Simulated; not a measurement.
Compare A (`C[Si](O)(F)[TeH]`) with its isomer B (`C[Te][SiH](O)F`).

Computed with an electronic-structure code on PBE0-D4/def2-TZVP structures; ΔE is electronic, products minus reactants. CBS: MP2 limit from def2 TZ/QZ plus the TZ coupled-cluster correction, frozen cores. Functionals use def2-TZVPP. B3LYP here is the variant with VWN-RPA as its local correlation; programs differ in this. def2 core potentials past Kr. For Te outer-core shells are correlated without core-valence functions, which leaves a few kJ/mol of doubt a bond. Each species was taken in one conformer, which may not be the lowest.

Which isomer does CCSD(T)/CBS put lower? Give the gap. (Best estimate.)

The calculation gave: A, by 12.7 kcal/mol.

Give E(B) − E(A) in kcal/mol with B3LYP, HF/def2-TZVPP, ωB97M-V, CCSD/def2-TZVPP, PBE-D4, r2SCAN-D4, B2PLYP. (An estimate is asked.)

The program gave: B3LYP 13.2, HF/def2-TZVPP 13.7, ωB97M-V 14.7, CCSD/def2-TZVPP 13.8, PBE-D4 13.4, r2SCAN-D4 14.4, B2PLYP 13.2. None reverses the order clearly.

Largest T1 diagnostic: 0.011.

From PBE to PBE0 (25 % exact exchange), in def2-TZVPP and without D4, E(B) − E(A) moves by +0.8 kcal/mol.

Wall times of runs on species here (10 atoms): PBE-D4/def2-TZVPP single point (2 runs), 1.9 to 2.6 s each; CCSD(T)/def2-TZVPP single point (2 runs), 3.1 to 4.9 min each. They ran on 4 threads of AMD EPYC 9R14 or Arm Neoverse V2. The hosts were shared with other jobs. The program was a development build.
